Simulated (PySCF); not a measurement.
Continuum solvent and chemical shifts

Molfile (atoms numbered from 1):
```
C2H12O2SSi3
     RDKit          3D

 20 19  0  0  0  0  0  0  0  0999 V2000
    2.3217   -0.6928    0.3512 C   0  0  0  0  0  0  0  0  0  0  0  0
    1.2928    0.3986   -0.6132 S   0  0  0  0  0  6  0  0  0  0  0  0
    1.3775   -0.0535   -2.0042 O   0  0  0  0  0  0  0  0  0  0  0  0
    1.6703    1.7692   -0.2645 O   0  0  0  0  0  0  0  0  0  0  0  0
   -0.3961    0.1384   -0.0834 C   0  0  0  0  0  0  0  0  0  0  0  0
   -1.3526    1.7056   -0.6468 Si  0  0  0  0  0  4  0  0  0  0  0  0
   -0.6131    0.0051    1.7986 Si  0  0  0  0  0  4  0  0  0  0  0  0
   -1.1081   -1.3774   -0.9941 Si  0  0  0  0  0  4  0  0  0  0  0  0
    1.9984   -1.7314    0.2084 H   0  0  0  0  0  0  0  0  0  0  0  0
    2.2999   -0.3941    1.4070 H   0  0  0  0  0  0  0  0  0  0  0  0
    3.3295   -0.5474   -0.0607 H   0  0  0  0  0  0  0  0  0  0  0  0
   -2.7867    1.2871   -0.7080 H   0  0  0  0  0  0  0  0  0  0  0  0
   -1.2040    2.7910    0.3624 H   0  0  0  0  0  0  0  0  0  0  0  0
   -0.8959    2.1338   -1.9948 H   0  0  0  0  0  0  0  0  0  0  0  0
   -0.2333   -1.3637    2.2651 H   0  0  0  0  0  0  0  0  0  0  0  0
   -2.0521    0.2494    2.1071 H   0  0  0  0  0  0  0  0  0  0  0  0
    0.2385    1.0198    2.4830 H   0  0  0  0  0  0  0  0  0  0  0  0
   -1.4275   -1.0526   -2.4099 H   0  0  0  0  0  0  0  0  0  0  0  0
   -0.1480   -2.5158   -0.9039 H   0  0  0  0  0  0  0  0  0  0  0  0
   -2.3625   -1.7561   -0.2729 H   0  0  0  0  0  0  0  0  0  0  0  0
  1  2  1  0
  2  3  2  0
  2  4  2  0
  2  5  1  0
  5  6  1  0
  5  7  1  0
  5  8  1  0
  1  9  1  0
  1 10  1  0
  1 11  1  0
  6 12  1  0
  6 13  1  0
  6 14  1  0
  7 15  1  0
  7 16  1  0
  7 17  1  0
  8 18  1  0
  8 19  1  0
  8 20  1  0
M  END
```

GIAO PBE0/pcSseg-1 in PySCF 2.14 on one PBE0-D3(BJ)/def2-SVP conformer, non-relativistic, equivalent nuclei averaged. Solvents enter as an IEF-PCM continuum (chloroform with ε = 4.7, tetrahydrofuran with ε = 7.4) around the gas-phase geometry. Shifts are referred to TMS, CS2 computed in the same medium.

Gas phase, δ in ppm: C1 43.3, C5 28.9, S2 309.2, Si6/Si7/Si8 -63.6, H12/H13/H14/H15/H16/H17/H18/H19/H20 4.08, H9/H10/H11 2.76. Dipole moment 3.74 D.

Problem. How does each δ change in the continuum?

Solution. 
```tsv
atoms	environment	Δδ, chloroform	Δδ, tetrahydrofuran
C1	methyl carbon bonded to S	+1.6	+1.8
C5	fully substituted sp3 carbon bonded to S and 3 Si	+1.3	+1.5
S2	sulfone sulfur	+5.9	+6.8
Si6/Si7/Si8	silicon bonded to C, 3 H	+0.2	+0.2
H12/H13/H14/H15/H16/H17/H18/H19/H20	hydrogen on a silicon bonded to C	+0.01	+0.01
H9/H10/H11	hydrogen on a methyl carbon bonded to S	+0.25	+0.29
```

Changes are relative to the gas phase. The dipole moment becomes 4.76 D in chloroform, 4.95 D in tetrahydrofuran.

Problem. Which of the listed nuclei move most (in ppm), and what does the model miss? (N and O are left out, as their reference compounds move with the solvent too.)

Solution. S2 (sulfone sulfur, +6.8 ppm) in tetrahydrofuran. A continuum only polarises the solute; specific hydrogen bonds, the anisotropy of aromatic solvents and changes of geometry or conformer are outside it.

Cost: 3 timed runs behind this (PBE0/pcSseg-1 NMR shielding; inputs of 20 atoms) needed 88 to 95 s of wall time each, on one thread of Arm Neoverse N1. The hosts were shared, so the times are rough.
